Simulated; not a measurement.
A geometry optimisation was started from the structure below. CI3, start shape: trigonal planar.

```xyz
4

C      0.0000     0.0000     0.0000
I      2.1501     0.0000     0.0000
I     -1.0750     1.8620     0.0000
I     -1.0750    -1.8620     0.0000
```
Charge 0, spin multiplicity 2.

Question: Does this structure survive relaxation with PBE-D3(BJ)/def2-TZVP with def2 ECPs, unrestricted, and what comes out?

Answer: After 3 energy evaluations the energy has fallen by 3.64 kcal/mol and the intended bonds are there, in a shape that is trigonal planar. The end point (D3h): first-order saddle, 170i cm⁻¹. The lowest imaginary mode moves mainly C1. The symmetry of the start probably held the run here.
Displaced along the imaginary mode, the structure relaxes by a further 0.67 kcal/mol and now the bonds are those of the previous point, in a shape that is pyramidal, angles summing to 353° (now against before: another conformation or arrangement). The end point (C3v): minimum.

Final distances C1–I2 2.089 Å, C1–I3 2.089 Å, C1–I4 2.089 Å; angles at C1 118, 118, 118°.

At the end point <S²> = 0.75. Spin–orbit coupling is left out, which matters for heavy atoms. Bonds are judged by distance (1.2 times the sum of covalent radii, 1.32 for bridging hydrogen, 1.5 where pieces are held stiffly; atoms across a flat four-ring of two O, N, S or halogen bridges, and doubly bridged s-block atoms, are not joined).
